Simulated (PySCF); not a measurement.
## Computed properties of CH7ClOSi3, SMILES Cl[Si@@H]1OC[SiH2][SiH2]1

CH₇ClOSi₃, SMILES Cl[Si@@H]1OC[SiH2][SiH2]1. The structure is a stationary point at PBE0-D3(BJ)/def2-SVP. The structure was generated by enumeration; whether it is a known compound was not checked. One conformer was computed; it need not be the lowest. All values are computed for the isolated molecule unless a solvent is named; none is compared with measurement here.

**Structure.** All 33 harmonic modes at PBE0-D3(BJ)/def2-SVP (PySCF) are real, so it is a minimum. With heavy atoms numbered as in [Cl:1][Si@@H:2]1[O:3][CH2:4][SiH2:5][SiH2:6]1, the shortest bond between them is O3–C4 at 1.419 Å and the longest Si5–Si6 at 2.351 Å.

**Vibrations.** The strongest infrared lines (harmonic, unscaled, degenerate partners summed) lie at 831 cm⁻¹ (142 km/mol, H 51 %, Si 28 %, O 19 %), 1116 cm⁻¹ (140 km/mol, O 50 %, C 43 %), 784 cm⁻¹ (109 km/mol, H 75 %, Si 12 %). The softest mode is at 48 cm⁻¹ and the zero-point energy is 48.9 kcal/mol.

**Electronic structure.** M06-2X/def2-TZVP (PySCF) places the frontier levels at -8.45 and 0.05 eV, a gap of 8.50 eV, and gives a dipole moment of 1.67 D and a mean polarisability of 106.3 bohr³. PBE/def2-TZVP (PySCF) at the same geometry gives -6.33 and -1.58 eV, so its gap is 3.75 eV narrower. An orbital gap is neither the optical nor the fundamental gap.

**Excitations.** TDA-CAM-B3LYP/def2-SVPD (PySCF) has S1 at 5.66 eV (219 nm, f = 0.007, weak); the most intense of the 10 singlets computed lies at 7.07 eV (f = 0.17). T1 (TDA) is at 5.17 eV, 0.49 eV under S1. TDA-PBE/def2-SVPD (PySCF) puts S1 at 4.98 eV. No vertical singlet excitation falls in the visible range (under 3.1 eV).

**NMR.** GIAO shifts at PBE0/pcSseg-1 (PySCF) (non-relativistic, atoms alike by connectivity averaged): ¹³C at 54.0 ppm against TMS; ¹H from 3.6 to 6.1 ppm against TMS; ²⁹Si from -117.1 to 22.3 ppm against TMS. Without spin–orbit terms, shifts of atoms bonded to Cl or Br come out too high.

**Solvation.** SMD-ωB97X/def2-SVP (PySCF) gives 0.2 kcal/mol in water, -3.7 kcal/mol in dichloromethane, -3.8 kcal/mol in acetone (1 M in both phases, gas-phase geometry).
